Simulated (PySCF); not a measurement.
# How the electrostatic solvation energy scales with the dielectric constant

System: H₃Cl₂FOSi₂ (SMILES F[Si](Cl)(Cl)O[SiH3]), singlet, geometry from GFN2-xTB. Level: B3LYP/6-31G run with PySCF. Sums are taken with unrounded values, so a last digit can differ.

IEF-PCM at a fixed geometry gives E(solvent) - E(gas) = -3.00 kcal/mol in dimethylsulfoxide (ε = 46.826). Other solvents: dichloromethane (ε = 8.93), chloroform (ε = 4.7113), toluene (ε = 2.3741).

Question: Estimate the other solvents by scaling with f(ε) = (ε - 1)/(2ε + 1) (Onsager, for a dipole).

Answer: f = 0.4842 for dimethylsulfoxide; each estimate is -3.00 × f(ε)/0.4842.
| solvent | f(ε) | estimate (kcal/mol) | IEF-PCM run (kcal/mol) |
|---|---|---|---|
| dichloromethane | 0.4205 | -2.61 | -2.60 |
| chloroform | 0.3561 | -2.21 | -2.20 |
| toluene | 0.2390 | -1.48 | -1.47 |
The scaling leaves out higher multipoles, the cavity's shape and the solute's polarisation. Cavity and dispersion terms are in neither column.
